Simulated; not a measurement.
All-electron atom: No LXXVI in [Ar] 3d9 (the NIST ground configuration). All-electron calculation, Dirac Kohn-Sham, BLYP, spin-unpolarised, spherical densities, finite nucleus; open shells fill j = l - 1/2 first; Fermi nuclear charge, rms radius 5.9 fm (estimated from 0.836 A^(1/3) + 0.57 fm). Program: a radial shooting solver on a logarithmic mesh with Libxc functionals.

Unscreened Slater integrals over Kohn-Sham orbitals (hartree). Large and small components are both included. Empty in this configuration: 4s1/2.

integral           value
F0(3d5/2,3d5/2)   7.6077
F2(3d5/2,3d5/2)   3.9303
F4(3d5/2,3d5/2)   2.5419
F0(3d5/2,3d3/2)   7.7809
F2(3d5/2,3d3/2)   3.9786
G2(3d5/2,3d3/2)   3.8232
G4(3d5/2,3d3/2)   2.4702
F0(3d5/2,3p3/2)   7.0699
F2(3d5/2,3p3/2)   3.3627
G1(3d5/2,3p3/2)   3.5023
G3(3d5/2,3p3/2)   2.3605
F0(3d5/2,3p1/2)   7.6807
G3(3d5/2,3p1/2)   2.7792
F0(3d5/2,4s1/2)   4.6032
G2(3d5/2,4s1/2)  0.47412
F0(3d3/2,3d3/2)   7.9722
F2(3d3/2,3d3/2)   4.0480
F0(3d3/2,3p3/2)   7.2082
F2(3d3/2,3p3/2)   3.3389
G1(3d3/2,3p3/2)   3.3661
G3(3d3/2,3p3/2)   2.2668
F0(3d3/2,3p1/2)   7.8652
G1(3d3/2,3p1/2)   4.4042
F0(3d3/2,4s1/2)   4.6487
G2(3d3/2,4s1/2)  0.46129
F0(3p3/2,3p3/2)   6.7695
F2(3p3/2,3p3/2)   3.3320
F0(3p3/2,3p1/2)   7.2609
G2(3p3/2,3p1/2)   3.2079
F0(3p3/2,4s1/2)   4.5090
G1(3p3/2,4s1/2)  0.50167
F0(3p1/2,3p1/2)   7.9410
F0(3p1/2,4s1/2)   4.6670
G1(3p1/2,4s1/2)  0.48953
F0(4s1/2,4s1/2)   3.7191

Timing: the run behind this needed 0.07 s of wall time on one thread (processor not recorded).
